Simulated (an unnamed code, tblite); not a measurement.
Forces on InCl2(CN) (InCNCl₂) at its PBE0-D4/def2-SVP geometry. The state is a singlet with charge 0.

In the def2 sets In takes a core potential; there is no spin–orbit coupling. The xTB rows come from tblite.

GFN1-xTB (tblite), largest force 1.90 eV/Å:

```xyz
5
positions Å, forces eV/Å
In    0.369   -0.302   -0.361    0.246   -0.202   -0.240
Cl    2.646    0.116   -0.342    0.034   -0.053   -0.059
Cl   -0.444   -1.906   -1.820    0.069   -0.030   -0.042
C    -0.928    0.752    0.912   -1.172    0.966    1.144
N    -1.643    1.340    1.612    0.823   -0.681   -0.803
```

GFN2-xTB (tblite), largest force 3.16 eV/Å:

```
In 0.768 -0.625 -0.754
Cl -0.251 -0.033 0.011
Cl 0.071 0.178 0.166
C -1.947 1.599 1.905
N 1.359 -1.120 -1.328
```

PBE0-D4/def2-TZVP (unnamed code), largest force 0.95 eV/Å:

```
In 0.152 -0.124 -0.150
Cl -0.404 -0.072 -0.001
Cl 0.141 0.285 0.260
C -0.475 0.396 0.461
N 0.585 -0.484 -0.571
```

Time and hardware: 3 timed runs behind this (inputs of 5 atoms) needed up to 3.7 s of wall time each, on 1 to 4 threads of Arm Neoverse V2. The hosts were shared with other jobs. The unnamed code was a development build.
